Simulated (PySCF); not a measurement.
Isomers of C8H11P. The calculation used PBE0-D3(BJ)/def2-SVP geometry optimisation, gas phase (PySCF 2.14.0). Energies are electronic, without zero-point or thermal terms, for one conformer each. No frequencies were run at this level. Point groups hold within 0.08 Å.

Question: Rank from lowest to highest electronic energy at this level (kJ/mol).
A. `[CH2:1]=[CH:2][P:3]1[CH:4]=[CH:5][CH:6]([CH3:7])[CH:8]=[CH:9]1` with C1–C2–P3–C4 129°, C2–P3–C4–C5 120°, C4–C5–C6–C7 110°, C5–C6–C8–C9 16°, C2–P3–C9–C8 -120°
B. `[CH2:1]=[CH:2][c:3]1[cH:4][pH:5][c:6]([CH3:7])[c:8]1[CH3:9]` with C1–C2–C3–C4 -28°
C. `[CH3:1][P:2]([CH3:3])[c:4]1[cH:5][cH:6][cH:7][cH:8][cH:9]1` with C1–P2–C4–C5 -76°
D. `CC1=PC=CC(C)=C1C`

Answer: C (0.0), D (14.6), B (140.6), A (187.3).

As drawn, the lowest has an aromatic ring, which the highest lacks; the highest has a C=C bond outside aromatic rings, which the lowest lacks.

```json
{"SMILES": "CP(C)c1ccccc1", "E (Eh)": "-652.01590", "E rel (kJ/mol)": "0.0", "dipole (D)": "1.23", "point group": "C1", "A, B, C (MHz)": "2857, 921.9, 769.9"}
{"SMILES": "Cc1ccpc(C)c1C", "E (Eh)": "-652.01034", "E rel (kJ/mol)": "14.6", "dipole (D)": "2.42", "point group": "–", "A, B, C (MHz)": "1868, 1420, 819.0"}
{"SMILES": "C=Cc1c[pH]c(C)c1C", "E (Eh)": "-651.96236", "E rel (kJ/mol)": "140.6", "dipole (D)": "1.21", "point group": "C1", "A, B, C (MHz)": "2165, 1106, 749.4"}
{"SMILES": "C=CP1C=CC(C)C=C1", "E (Eh)": "-651.94457", "E rel (kJ/mol)": "187.3", "dipole (D)": "1.27", "point group": "Cs", "A, B, C (MHz)": "3500, 841.4, 756.7"}
```

Timing: 4 timed runs behind this (PBE0-D3(BJ)/def2-SVP geometry optimisation; inputs of 20 atoms) took 2.9 to 5.5 min of wall time each, on one thread of Arm Neoverse N1 or Arm Neoverse V1 (where recorded). Some hosts were shared, so the times are rough.
